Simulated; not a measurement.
The numbers below are computed, except where a source is named.
All-electron atom: Lr5+ in [Rn] 5f12. Level of theory: Dirac Kohn-Sham, BLYP, spin-unpolarised, spherical densities, point nucleus; open shells fill j = l - 1/2 first (a radial shooting solver on a logarithmic mesh with Libxc functionals).

Spin-orbit splittings of the eigenvalues, e(l+1/2) - e(l-1/2), with zeta = 2 splitting/(2l+1) and mean radii in bohr:

shell  occ.  splitting (eV)  zeta (eV)  <r> j=l-1/2  <r> j=l+1/2
2p        6            6848       4565      0.03730      0.04918
3p        6            1624       1083       0.1149       0.1361
3d       10           303.5      121.4       0.1165       0.1225
4p        6           446.8      297.9       0.2619       0.3018
4d       10           77.60      31.04       0.2947       0.3059
4f       14           21.94      6.268       0.2873       0.2926
5p        6           119.2      79.46       0.5491       0.6316
5d       10           17.51      7.004       0.6836       0.7107
5f       12           2.922     0.8349       0.9177       0.9409
6p        6           21.32      14.22        1.247        1.469

The calculation behind this took 0.2 s of wall time on one thread (processor not recorded).
